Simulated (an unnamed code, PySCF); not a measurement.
M06-2X/6-311+G** against CCSD(T) for [HS2]−. Each level is taken at its own relaxed geometries (PySCF for M06-2X/6-311+G**; the unnamed code for the rest; where no basis is named, def2-TZVPD; correlated levels with the program's default frozen cores; DFT functionals carry a dispersion term only where D3 is named; B3LYP without a tag has the VWN-RPA local term).

The structure compared is the lowest at CCSD(T) among those that both levels reach and that pass the checks made (modes over 15 cm⁻¹, clear bonding, no singlet with degenerate open orbitals and, where defined, T1 under 0.022 for singlets or 0.03 for open shells and <S²> within 0.1 of the pure value). Its geometry at CCSD(T):

```xyz
3

S      1.5245    -0.3255     0.0501
S     -0.3274     0.6801    -0.0245
H     -1.1970    -0.3547    -0.0256
```
Charge -1, spin multiplicity 1.

```
quantity                                              M06-2X/6-311+G**  BLYP/6-31G*  B3LYP/6-31G*  HF/STO-3G  r2SCANh  CAM-B3LYP    MP2  CCSD(T)  M06-2X/6-311+G** − CCSD(T)
----------------------------------------------------  ----------------  -----------  ------------  ---------  -------  ---------  -----  -------  --------------------------
mean S–H bond of the singlet (Å)                                 1.348        1.385         1.366      1.338    1.352      1.347  1.346    1.352                      -0.004
mean S–S bond of the singlet (Å)                                 2.132        2.166         2.139      2.106    2.075      2.087  2.084    2.109                      +0.023
highest mode of the singlet (cm⁻¹)                                2647         2330          2494       3120     2567       2613   2653     2585                         +62
harmonic zero-point energy of the singlet (kcal/mol)              5.61         5.06          5.38       6.80     5.58       5.64   5.72     5.55                       +0.06
```

Singlets are restricted at M06-2X/6-311+G**, MP2, CCSD(T). Singlets are unrestricted at BLYP/6-31G*, B3LYP/6-31G*, HF/STO-3G, r2SCANh, CAM-B3LYP. CCSD(T) started from a stationary point reached with r2SCANh/def2-TZVPD; MP2 started from a stationary point reached with r2SCANh/def2-TZVPD. Only some starts were tried; other isomers or loose complexes may lie lower. Multiplicity 3 is left out (unconverged or unlike at the two levels, or too high above the lowest end found). Modes are matched by rank, not by symmetry. 

CCSD(T) is a level with limits of its own, so these are differences from it and not errors. Differences are taken before rounding.
Bonds are judged by distance (1.2 times the sum of covalent radii, 1.32 for bridging hydrogen, 1.5 where pieces are held stiffly; atoms across a flat four-ring of two O, N, S or halogen bridges, and doubly bridged s-block atoms, are not joined).
